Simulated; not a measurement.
A geometry optimisation was started from the structure below. BF4, start shape: square pyramidal with the centre at the apex.

```xyz
5

B      0.0000     0.0000     0.4830
F      1.2947     0.0000    -0.1207
F      0.0000     1.2947    -0.1207
F     -1.2947     0.0000    -0.1207
F      0.0000    -1.2947    -0.1207
```
Charge 0, spin multiplicity 2.

Level of theory: PBE-D3(BJ)/def2-TZVP, unrestricted as run.

After 7 energy evaluations the energy has fallen by 110.7 kcal/mol and the intended bonds are there, in a shape that is square planar. The end point (D4h): first-order saddle, 217i cm⁻¹. The lowest imaginary mode moves mainly F2, F3, F4, F5.
Displaced along the imaginary mode, the structure relaxes by a further 47.2 kcal/mol and now the bonds are those of the previous point, in a shape that is tetrahedral (now against before: B–F 1.40 against 1.45 Å; sorted bond angles differing by up to 67°). The end point (D2d): minimum.

Final geometry:
```xyz
5

B      0.0000     0.0000     0.0000
F      1.1734     0.0000    -0.7716
F      0.0000     1.1734     0.7717
F     -1.1734     0.0000    -0.7716
F      0.0000    -1.1734     0.7717
```

At the end point <S²> = 0.75. Bonds are judged by distance (1.2 times the sum of covalent radii, 1.32 for bridging hydrogen, 1.5 where pieces are held stiffly; atoms across a flat four-ring of two O, N, S or halogen bridges, and doubly bridged s-block atoms, are not joined).
